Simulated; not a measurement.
Values are calculated unless marked as measured or tabulated.
The einsteinium ion Es3+, 96 electrons, occupied as [Xe] 4f14 5d10 5f10 6s1.75 6p6 6d0.25 (fractional occupations, a model configuration). Level of theory: scalar-relativistic Kohn-Sham, exchange-only PBE, spin-polarised, spherical densities, point nucleus; open shells are filled with parallel spins first (spin-orbit coupling, left out, can overturn this in heavy ions) (a radial shooting solver on a logarithmic mesh with Libxc functionals).

Local quantities along the radius. ELF = 1/(1 + alpha^2) is the electron localisation function; alpha = (tau - tau_W)/tau_unif compares the Pauli kinetic energy density with that of the uniform gas (summed over spins). tau is taken from the large components.

r (bohr)	ELF	alpha
0.001486	0.999	0.02540
0.002014	0.999	0.03299
0.002752	0.998	0.04616
0.003729	0.995	0.06975
0.005054	0.986	0.1172
0.00685	0.953	0.2227
0.009358	0.811	0.4823
0.01268	0.499	1.002
0.01719	0.334	1.411
0.02348	0.492	1.017
0.03182	0.720	0.6240
0.04313	0.702	0.6512
0.05845	0.414	1.189
0.07986	0.435	1.141
0.1082	0.695	0.6632
0.1467	0.506	0.9879
0.2004	0.373	1.296
0.2716	0.704	0.6486
0.3681	0.518	0.9647
0.4988	0.342	1.386
0.6815	0.642	0.7464
0.9236	0.473	1.055
1.252	0.473	1.056
1.71	0.525	0.9505
2.318	0.262	1.677
3.141	0.027	5.957
4.257	0.001	29.12
5.815	0.000	149.5

On this mesh the ELF has minima near r = 0.017, 0.069, 0.17, 0.43, 1.1 bohr, which separate the shells, and maxima near 0.037 (0.75), 0.11 (0.69), 0.27 (0.70), 0.68 (0.64), 1.5 (0.53).

Timing: the run behind this took 0.52 s on one thread (processor not recorded).
